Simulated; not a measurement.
Reaction (redistribution): `[SiH3]N[CH2][GeH3]` + `F[SiH](S)S` → `F[SiH](S)[GeH3]` + `[SiH3]NCS`

Computed with an electronic-structure code on PBE0-D4/def2-TZVP structures; ΔE is electronic, products minus reactants. CCSD(T)/CBS adds triple-zeta CCSD(T) − MP2 to the extrapolated MP2 energy (def2 sets, frozen cores). DFT in def2-TZVPP. B3LYP here is the variant with VWN-RPA as its local correlation; programs differ in this. For Ge outer-core shells are correlated without core-valence functions, which leaves a few kJ/mol of doubt a bond. Scalar relativity is left out up to krypton. One conformer a species, not always the lowest.

`[SiH3]N[CH2][GeH3]`:

Z-matrix (Å, degrees):
```
Si
N 1 1.719
H 1 1.486 2 107.4
H 1 1.495 2 114.8 3 120.7
H 1 1.488 2 108.5 3 -119.9
C 2 1.449 1 122.7 3 175.5
H 2 1.008 1 118.1 3 -31.1
Ge 6 1.970 2 111.2 1 -150.8
H 6 1.099 2 113.5 1 85.4
H 6 1.095 2 109.1 1 -33.0
H 8 1.542 6 108.2 2 -52.6
H 8 1.540 6 111.1 2 -172.2
H 8 1.537 6 110.1 2 66.1
```

`F[SiH](S)S`:

Z-matrix (Å, degrees):
```
Si
S 1 2.114
S 1 2.115 2 104.7
F 1 1.596 2 113.1 3 -118.3
H 1 1.477 2 110.5 3 124.1
H 2 1.344 1 93.3 3 -153.3
H 3 1.345 1 93.2 2 -161.1
```

`F[SiH](S)[GeH3]`:

Z-matrix (Å, degrees):
```
Si
S 1 2.123
Ge 1 2.377 2 111.0
F 1 1.604 2 111.6 3 -120.7
H 1 1.482 2 104.3 3 123.6
H 2 1.344 1 95.0 3 43.3
H 3 1.536 1 111.6 2 -171.2
H 3 1.536 1 109.3 2 67.9
H 3 1.538 1 109.1 2 -50.8
```

`[SiH3]NCS`:

Z-matrix (Å, degrees):
```
Si
N 1 1.728
H 1 1.490 2 115.5
H 1 1.485 2 106.9 3 120.5
H 1 1.486 2 107.0 3 -120.2
C 2 1.425 1 123.6 3 73.9
H 2 1.009 1 118.0 3 -79.4
S 6 1.847 2 111.1 1 -82.2
H 6 1.091 2 111.1 1 157.5
H 6 1.091 2 109.5 1 37.5
H 8 1.344 6 97.1 2 -174.9
```

```csv
level,ΔE (kJ/mol),difference from CCSD(T)/CBS
r2SCAN-D4,68.2,-4.4
B3LYP-D4,64.8,-7.8
ωB97X-V,68.9,-3.7
ωB97M-V,72.2,-0.4
B2PLYP,70.4,-2.2
r2SCAN,68.1,-4.5
PBE0,64.5,-8.1
B3LYP,64.6,-8.0
HF/def2-TZVPP,73.2,0.6
MP2/def2-TZVPP,80.0,7.4
SCS-MP2/def2-TZVPP,76.7,4.1
CCSD(T)/def2-TZVPP,72.6,0.0
HF/def2-QZVPP,72.8,0.2
SCS-MP2/def2-QZVPP,77.0,4.4
MP2/CBS(def2),80.1,7.5
CCSD/CBS(def2),73.3,0.7
CCSD(T)/CBS,72.6,0
```

Largest T1 diagnostic among the species: 0.012.

From PBE to PBE0 (25 % exact exchange), in def2-TZVPP and without D4, ΔE moves by +5.0 kJ/mol.

CCSD(T)/CBS has its own doubt, a few kJ/mol and more with outer-core shells, so smaller differences from it don't rank the levels.

Wall times of runs on species here (7 to 13 atoms): PBE0-D4/def2-TZVPP single point (4 runs), 2.4 to 4.4 s each; r2SCAN-D4/def2-TZVPP single point (4 runs), 3.7 to 7 s each; wB97X-V/def2-TZVPP single point (4 runs), 6 to 11 s each; wB97M-V/def2-TZVPP single point (4 runs), 8.5 to 16 s each; PBE0-D4/def2-TZVP relaxation (4 runs), 25 to 52 s each; PBE0-D4/def2-TZVP vibrational analysis (2 runs), 1.8 to 2.3 min each. They ran on 2 to 4 threads of Arm Neoverse V1 or Arm Neoverse V2 (where recorded). Some hosts were shared, so the times are rough. The program was a development build.
